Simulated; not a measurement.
**Nudged elastic band run: Si₄₁H₁₆Cl₄**

input.yaml

```yaml
crystal:
  lattice:
    - [7.67918, 0.0, 0.0]
    - [0.0, 15.358359, 0.0]
    - [0.0, 0.0, 20.2555]
  atoms:
    - { symbol: H, position: [0.409392, 0.0, 0.0493693] }
    - { symbol: H, position: [0.090608, 0.0, 0.0493693] }
    - { symbol: H, position: [0.909392, 0.0, 0.0493693] }
    - { symbol: H, position: [0.590608, 0.0, 0.0493693] }
    - { symbol: H, position: [0.409392, 0.25, 0.0493693] }
    - { symbol: H, position: [0.090608, 0.25, 0.0493693] }
    - { symbol: H, position: [0.909392, 0.25, 0.0493693] }
    - { symbol: H, position: [0.590608, 0.25, 0.0493693] }
    - { symbol: H, position: [0.409392, 0.5, 0.0493693] }
    - { symbol: H, position: [0.090608, 0.5, 0.0493693] }
    - { symbol: H, position: [0.909392, 0.5, 0.0493693] }
    - { symbol: H, position: [0.590608, 0.5, 0.0493693] }
    - { symbol: H, position: [0.409392, 0.75, 0.0493693] }
    - { symbol: H, position: [0.090608, 0.75, 0.0493693] }
    - { symbol: H, position: [0.909392, 0.75, 0.0493693] }
    - { symbol: H, position: [0.590608, 0.75, 0.0493693] }
    - { symbol: Si, position: [0.25, 0.0, 0.0920984] }
    - { symbol: Si, position: [0.75, 0.0, 0.0920984] }
    - { symbol: Si, position: [0.25, 0.25, 0.0920984] }
    - { symbol: Si, position: [0.75, 0.25, 0.0920984] }
    - { symbol: Si, position: [0.25, 0.5, 0.0920984] }
    - { symbol: Si, position: [0.75, 0.5, 0.0920984] }
    - { symbol: Si, position: [0.25, 0.75, 0.0920984] }
    - { symbol: Si, position: [0.75, 0.75, 0.0920984] }
    - { symbol: Si, position: [0.25000019, 0.12522618, 0.15471469] }
    - { symbol: Si, position: [0.75000106, 0.1252422, 0.15476188] }
    - { symbol: Si, position: [0.24995108, 0.37470517, 0.16015994] }
    - { symbol: Si, position: [0.75004553, 0.37466702, 0.16022606] }
    - { symbol: Si, position: [0.24989735, 0.62520372, 0.15466315] }
    - { symbol: Si, position: [0.75002004, 0.62511923, 0.15471075] }
    - { symbol: Si, position: [0.24996672, 0.8746733, 0.15998264] }
    - { symbol: Si, position: [0.7500241, 0.87464828, 0.16001952] }
    - { symbol: Si, position: [7.794e-05, 0.12152868, 0.21815089] }
    - { symbol: Si, position: [0.49992398, 0.12152912, 0.21815085] }
    - { symbol: Si, position: [0.00016528, 0.37664675, 0.22820205] }
    - { symbol: Si, position: [0.49983419, 0.37658569, 0.22812515] }
    - { symbol: Si, position: [-1.914e-05, 0.62147364, 0.21788714] }
    - { symbol: Si, position: [0.49992687, 0.62147265, 0.21782962] }
    - { symbol: Si, position: [5.482e-05, 0.87636476, 0.22784509] }
    - { symbol: Si, position: [0.49993901, 0.87639906, 0.22780186] }
    - { symbol: Si, position: [0.00011143, 0.00497828, 0.29170043] }
    - { symbol: Si, position: [0.49988883, 0.00497853, 0.29169563] }
    - { symbol: Si, position: [0.00035261, 0.24559504, 0.28984725] }
    - { symbol: Si, position: [0.49966133, 0.24559707, 0.2898447] }
    - { symbol: Si, position: [0.00036195, 0.50565619, 0.29188097] }
    - { symbol: Si, position: [0.4995778, 0.50558632, 0.29172599] }
    - { symbol: Si, position: [5.416e-05, 0.74518219, 0.28890286] }
    - { symbol: Si, position: [0.49990871, 0.74520532, 0.288801] }
    - { symbol: Si, position: [0.24999993, 0.03243612, 0.35563966] }
    - { symbol: Si, position: [0.74999572, 0.03311816, 0.35521191] }
    - { symbol: Si, position: [0.25001109, 0.17318043, 0.32019356] }
    - { symbol: Si, position: [0.75000582, 0.17358762, 0.31972972] }
    - { symbol: Si, position: [0.25017791, 0.53288917, 0.35569995] }
    - { symbol: Si, position: [0.74973764, 0.53392159, 0.3555783] }
    - { symbol: Si, position: [0.25007905, 0.67510698, 0.3222834] }
    - { symbol: Si, position: [0.7498997, 0.67449187, 0.32002385] }
    - { symbol: Si, position: [0.23661722, 0.68152477, 0.5173587] }
    - { symbol: Cl, position: [0.25109172, 0.77886019, 0.44922089] }
    - { symbol: Cl, position: [0.01864581, 0.6123699, 0.50055946] }
    - { symbol: Cl, position: [0.45180025, 0.60766765, 0.50983811] }
    - { symbol: Cl, position: [0.22588286, 0.73654444, 0.60741772] }
basis:
  ecutwfc: 420.0
kpoints:
  mp_grid: { grid: [2, 1, 1] }
hamiltonian:
  xc: lda
  pseudopotentials: { kind: paw, paw: { folder: soft_1 } }
scf:
  occupations: { method: fermi_dirac, width: 0.05 }
  lower_state_search: "off"
neb:
  images: 5
  f_tol: 0.05
  initial_path: idpp
  max_iterations: 44
  optimiser: lbfgs
  spring: { min: 2.0, max: 10.0 }
  constraints:
    - { sites: [0, 1, 2, 3, 4, 5, 6, 7, 8, 9, 10, 11, 12, 13, 14, 15, 16, 17, 18, 19, 20, 21, 22, 23] }
  final_atoms:
    - { symbol: H, position: [0.40939201, 0.0, 0.04936931] }
    - { symbol: H, position: [0.09060797, 0.0, 0.04936931] }
    - { symbol: H, position: [0.90939198, 0.0, 0.04936931] }
    - { symbol: H, position: [0.59060795, 0.0, 0.04936931] }
    - { symbol: H, position: [0.40939201, 0.25, 0.04936931] }
    - { symbol: H, position: [0.09060797, 0.25, 0.04936931] }
    - { symbol: H, position: [0.90939198, 0.25, 0.04936931] }
    - { symbol: H, position: [0.59060795, 0.25, 0.04936931] }
    - { symbol: H, position: [0.40939201, 0.50000001, 0.04936931] }
    - { symbol: H, position: [0.09060797, 0.50000001, 0.04936931] }
    - { symbol: H, position: [0.90939198, 0.50000001, 0.04936931] }
    - { symbol: H, position: [0.59060795, 0.50000001, 0.04936931] }
    - { symbol: H, position: [0.40939201, 0.75000001, 0.04936931] }
    - { symbol: H, position: [0.09060797, 0.75000001, 0.04936931] }
    - { symbol: H, position: [0.90939198, 0.75000001, 0.04936931] }
    - { symbol: H, position: [0.59060795, 0.75000001, 0.04936931] }
    - { symbol: Si, position: [0.24999999, 0.0, 0.09209844] }
    - { symbol: Si, position: [0.74999997, 0.0, 0.09209844] }
    - { symbol: Si, position: [0.24999999, 0.25, 0.09209844] }
    - { symbol: Si, position: [0.74999997, 0.25, 0.09209844] }
    - { symbol: Si, position: [0.24999999, 0.50000001, 0.09209844] }
    - { symbol: Si, position: [0.74999997, 0.50000001, 0.09209844] }
    - { symbol: Si, position: [0.24999999, 0.75000001, 0.09209844] }
    - { symbol: Si, position: [0.74999997, 0.75000001, 0.09209844] }
    - { symbol: Si, position: [0.24989764, 0.12532865, 0.15493212] }
    - { symbol: Si, position: [0.74996467, 0.12528662, 0.15485856] }
    - { symbol: Si, position: [0.25011111, 0.37476575, 0.15971] }
    - { symbol: Si, position: [0.75005707, 0.37489029, 0.15986162] }
    - { symbol: Si, position: [0.25004134, 0.62472807, 0.15388396] }
    - { symbol: Si, position: [0.74976467, 0.6251661, 0.15479636] }
    - { symbol: Si, position: [0.24999573, 0.87450932, 0.16111341] }
    - { symbol: Si, position: [0.7499829, 0.8751179, 0.16037537] }
    - { symbol: Si, position: [-0.00027547, 0.12213259, 0.21836738] }
    - { symbol: Si, position: [0.50011742, 0.1220566, 0.21833604] }
    - { symbol: Si, position: [0.00034143, 0.37457842, 0.22759206] }
    - { symbol: Si, position: [0.49984002, 0.37457436, 0.22767031] }
    - { symbol: Si, position: [0.00101385, 0.62679479, 0.21762386] }
    - { symbol: Si, position: [0.49876286, 0.62655234, 0.21795186] }
    - { symbol: Si, position: [-0.00118959, 0.87527618, 0.22907213] }
    - { symbol: Si, position: [0.50113929, 0.87522134, 0.22909471] }
    - { symbol: Si, position: [-0.00021835, 0.00515429, 0.29161898] }
    - { symbol: Si, position: [0.50023731, 0.00512743, 0.2916272] }
    - { symbol: Si, position: [0.00082077, 0.24547593, 0.29087407] }
    - { symbol: Si, position: [0.49938822, 0.24538665, 0.29079721] }
    - { symbol: Si, position: [0.00519306, 0.50536067, 0.28864048] }
    - { symbol: Si, position: [0.49599539, 0.50504789, 0.28926733] }
    - { symbol: Si, position: [-0.00940256, 0.74407025, 0.29044917] }
    - { symbol: Si, position: [0.50934053, 0.74404778, 0.29055405] }
    - { symbol: Si, position: [0.25000522, 0.03245727, 0.35546061] }
    - { symbol: Si, position: [0.7500202, 0.0336275, 0.35525861] }
    - { symbol: Si, position: [0.25008664, 0.17307273, 0.32060254] }
    - { symbol: Si, position: [0.7501385, 0.17408875, 0.32029581] }
    - { symbol: Si, position: [0.25029888, 0.55294708, 0.34566457] }
    - { symbol: Si, position: [0.75073416, 0.56965894, 0.32540316] }
    - { symbol: Si, position: [0.24987297, 0.70872851, 0.34536737] }
    - { symbol: Si, position: [0.75009458, 0.71162666, 0.35861303] }
    - { symbol: Si, position: [0.23648425, 0.48960516, 0.44823154] }
    - { symbol: Cl, position: [0.24943496, 0.74963061, 0.4426623] }
    - { symbol: Cl, position: [0.01512855, 0.52460857, 0.49686104] }
    - { symbol: Cl, position: [0.22753151, 0.35689233, 0.43441149] }
    - { symbol: Cl, position: [0.44643629, 0.51636925, 0.50602313] }
  order_check: true
```

Launched with:

```bash
$ dft run input.yaml --threads 4 --pin off --max-ram 10240MiB --backend cpu --events-out ev --progress --plain --runs-dir out
```

Output, in part (warnings, iteration lines):

```
NEB end point (image 0): max|allowed force component| = 1.070e-2 eV/Å (the criterion of neb.relax_end_points is 1.000e-2)
NEB end point (image 6): max|allowed force component| = 1.373e-2 eV/Å (the criterion of neb.relax_end_points is 1.000e-2)
NEB iter   1: max|band force component| = 4.070e0 eV/Å  barrier→ = 1.5075 eV  barrier← = 3.5629 eV  Δτ_max = 0.0641 Å  (91 SCF iters)
NEB iter   2: max|band force component| = 3.043e0 eV/Å  barrier→ = 1.3332 eV  barrier← = 3.3886 eV  Δτ_max = 0.2000 Å  (43 SCF iters)
NEB iter   3: max|band force component| = 2.329e0 eV/Å  barrier→ = 0.9473 eV  barrier← = 3.0027 eV  Δτ_max = 0.2000 Å  (49 SCF iters)
NEB iter   4: max|band force component| = 2.104e0 eV/Å  barrier→ = 0.6434 eV  barrier← = 2.6988 eV  Δτ_max = 0.2000 Å  (48 SCF iters)
NEB iter   5: max|band force component| = 3.021e0 eV/Å  barrier→ = 0.4629 eV  barrier← = 2.5183 eV  Δτ_max = 0.0440 Å  (47 SCF iters)
NEB iter   6: max|band force component| = 2.171e0 eV/Å  barrier→ = 0.4301 eV  barrier← = 2.4855 eV  Δτ_max = 0.1522 Å  (41 SCF iters)
NEB iter   7: max|band force component| = 1.493e0 eV/Å  barrier→ = 0.4028 eV  barrier← = 2.4582 eV  Δτ_max = 0.1924 Å  (48 SCF iters)
NEB iter   8: max|band force component| = 1.729e0 eV/Å  barrier→ = 0.3212 eV  barrier← = 2.3766 eV  Δτ_max = 0.0313 Å  (46 SCF iters)
[... lines left out ...]
Error: NEB band did not converge after 44 iterations: max|band force component| = 1.73e-1 eV/Å (threshold 5.0e-2); raise `neb.max_iterations` in a new run, which can start from the last band evaluated (`neb.initial_path`, with `crystal.atoms` and `neb.final_atoms` set to its first and last images), …
```

The run ended unconverged. The band didn't meet its force threshold, so its energies are provisional: the largest band force was still 0.17 eV/Å, and over the last iterations the top stayed at 0.17 eV. Neighbouring images lie up to 2.4 Å apart, so the band is torn or far too coarse. Limits of this set-up: slab without dipole correction, no dispersion correction for a molecule that may bind weakly, PAW files made for another functional, a typed lattice constant that wasn't relaxed here.

Final band (atoms are numbered from 1 in the order of the input):

```tsv
image	path coordinate (Å)	energy (eV)	Si57–Cl58 (Å)	Si53–Si57 (Å)	Si55–Cl58 (Å)
0	0.00	0.000	2.04	3.99	3.02
1	1.39	0.055	2.05	3.64	2.77
2	2.04	0.170	2.12	3.23	2.43
3	2.48	0.028	2.24	2.86	2.26
4	3.78	-0.764	3.00	2.51	2.08
5	6.11	-1.819	3.66	2.34	2.07
6	8.48	-2.055	4.00	2.30	2.07
```

Run time: 47 min on 4 threads of Arm Neoverse V2, with other jobs on the host, peak memory 8.6 GiB.
